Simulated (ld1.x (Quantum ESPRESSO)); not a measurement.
**Before and after: TM potential for Po (Z = 84)**

* Element: Po (Z = 84)
* Generator: ld1.x (Quantum ESPRESSO) 7.5
* Type: norm-conserving Troullier–Martins (Kleinman–Bylander form)
* Functional: LDA (PZ)
* Relativity: scalar-relativistic
* Frozen core: [Xe] 4f14 5d10
* Valence charge: 6
* Reference configuration: 6s1 6p5
* Partial waves: 6p (bound): rc 2.05 bohr; 6s (bound): rc 1.50 bohr
* Local potential: the s channel
* Core correction: a·sin(br)/r model core inside 1.00 bohr

All-electron outer shells of the reference configuration (LDA (PZ), scalar-relativistic, ld1.x):

```
shell  level (eV)  outermost node (bohr)  outermost maximum (bohr)
   5p     -107.95                   0.47                      0.83
   5d      -34.90                   0.50                      0.99
   6s      -18.19                   0.95                      1.77
   6p       -6.44                   1.10                      2.27
```

Change: wave 6p (bound): rc 2.05 bohr becomes 6p (bound): rc 2.80 bohr.

Cutoffs: the cutoffs (Ry, on a coarse ladder) from which the occupation-weighted sum of valence levels, in a spherical-Bessel basis at the reference potential, stays within 10 and 1 mRy of its value at 400 Ry; they do not see the model core or the augmentation charge, which bear on the density cutoff. Errors are all-electron minus pseudo energies relative to the spin-unpolarised reference configuration.

Question: How do hardness, ghosts and transferability respond?

Answer: The potential gets neither clearly harder nor softer (45 Ry and 110 Ry → 40 Ry and 110 Ry); the s channel sets the loose cutoff, while the largest relative change is in p, which becomes softer; of the 9 tests that both files solve, the error grows in 2 and shrinks in 4 by more than 15 % and 0.3 meV (median size 27.3 → 20.8 meV); neither file shows a bound ghost.

| quantity | base | changed |
| --- | --- | --- |
| cutoff, loose | 45 Ry | 40 Ry |
| cutoff, tight | 110 Ry | 110 Ry |
| loose cutoff by channel (10 mRy a level) | p 10 Ry, s 40 Ry | p 8 Ry, s 40 Ry |
| bound ghosts | none | none |
| error for 6s2 6p4, meV [ΔE -11.56 eV] | -27 | -20 |
| error for 6s2 6p3, meV [ΔE -2.13 eV] | -25 | -19 |
| error for 6s2 6p2, meV [ΔE 15.16 eV] | -39 | -36 |
| error for 6s1 6p4, meV [ΔE 10.11 eV] | -8.6 | -8.7 |
| error for 6s2 6p0, meV [ΔE 76.05 eV] | -274 | -328 |
| error for 6s2 6p4.3, meV [ΔE -13.00 eV] | -28 | -21 |
| error for 6s0 6p6, meV [ΔE 11.91 eV] | -35 | -26 |
| error for 6s1 6p5 (spin-polarised), meV [ΔE -0.47 eV] | -1.7 | -3.8 |
| error for 6s2 6p4 (spin-polarised), meV [ΔE -12.00 eV] | -27 | -23 |

Two timed runs behind this needed 1.6 s of wall time each, on one thread (processor not recorded).
